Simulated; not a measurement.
Reactions of CH6ClGaN2, SMILES `N[CH](N)[GaH][Cl]`.

Isolated molecules relaxed with PBE0-D4/def2-TZVP; ΔE leaves out vibrations. CBS: MP2 limit from def2 TZ/QZ plus the TZ coupled-cluster correction, frozen cores. This one scheme is used for every species, atoms too. For atomizations the MP2-based limit and the directly extrapolated one differ by several kJ/mol either way, and by 10 to 25 for some Ge, Se and Sn compounds, so smaller differences from it don't rank the levels. DFT in def2-TZVPP. B3LYP here is the variant with VWN-RPA as its local correlation; programs differ in this. Open shells (•) are unrestricted, without spin–orbit coupling. Spin–orbit coupling would lower the free atoms: a little for C, Cl; clearly for Ga. Bonds to Br, Ga are less sure, by a few kJ/mol each and by 10 to 20 or more in all where they break to atoms, as the def2 sets lack core-valence functions. Scalar relativity is left out up to krypton. One conformer a species, not always the lowest. Close contacts that the SMILES don't draw, and that count in the energies: Ga···N 2.12 Å in `N[CH](N)[GaH][Cl]`.

```
                                                  reaction  MP2/CBS(def2) (kJ/mol)  B3LYP-D4 (kJ/mol)  HF/CBS(def2) (kJ/mol)  B2PLYP (kJ/mol)  CCSD(T)/CBS(def2) (kJ/mol)
      `N[CH](N)[GaH][Cl]` + `BS` → `B[S][GaH][Cl]` + `NCN`                     -94                -95                   -120              -97                         -92
`N[CH](N)[GaH][Cl]` + `CCNC` → `CC[N](C)[GaH][Cl]` + `NCN`                     -66                -66                    -71              -65                         -64
       `N[CH](N)[GaH][Cl]` + HCl → `[Cl][GaH][Cl]` + `NCN`                    -126               -135                   -174             -139                        -126
   `N[CH](N)[GaH][Cl]` + CH₃NH₂ → `CNC(N)N` + `[Cl][GaH2]`                      21                 10                    -11               10                          17
    `N[CH](N)[GaH][Cl]` + CH₃SH → `CSC(N)N` + `[Cl][GaH2]`                      25                 16                      9               20                          26
        `N[CH](N)[GaH][Cl]` → C• + Cl• + Ga• + 6 H• + 2 N•                    3661               3590                   2431             3549                        3606
       `N[CH](N)[GaH][Cl]` + HBr → `[Cl][GaH][Br]` + `NCN`                    -139               -145                   -184             -149                        -138
`N[CH](N)[GaH][Cl]` + `N=C=O` → `O=C=[N][GaH][Cl]` + `NCN`                     -94                -97                   -141             -103                         -94
       `N[CH](N)[GaH][Cl]` + H₂O → `[OH][GaH][Cl]` + `NCN`                     -72                -82                   -113              -89                         -73
```

Largest T1 diagnostic: 0.018, for `N=C=O`.

Wall-clock times of runs on species here (2 to 15 atoms): PBE0-D4/def2-TZVPP single point (19 runs), 0.2 to 11 s each on 2 to 4 threads, plus one NVIDIA H100 GPU for one of the runs; B3LYP-D4/def2-TZVPP single point (19 runs), 0.25 to 14 s each on 2 to 4 threads, plus one NVIDIA H100 GPU for one of the runs; PBE0-D4/def2-TZVP relaxation (19 runs), 0.65 to 99 s each on 2 to 4 threads, plus one NVIDIA H100 GPU for one of the runs; CCSD(T)/def2-TZVPP single point (19 runs), 0.25 s to 5.7 min each on 2 to 4 threads, plus one NVIDIA H100 GPU for one of the runs; PBE0-D4/def2-TZVP vibrational analysis (18 runs), 0.8 s to 3.6 min each on 2 to 4 threads. They ran on various AMD EPYC, Arm Neoverse and Intel Xeon processors (where recorded). Some hosts and some GPUs were shared, and the program was a development build.
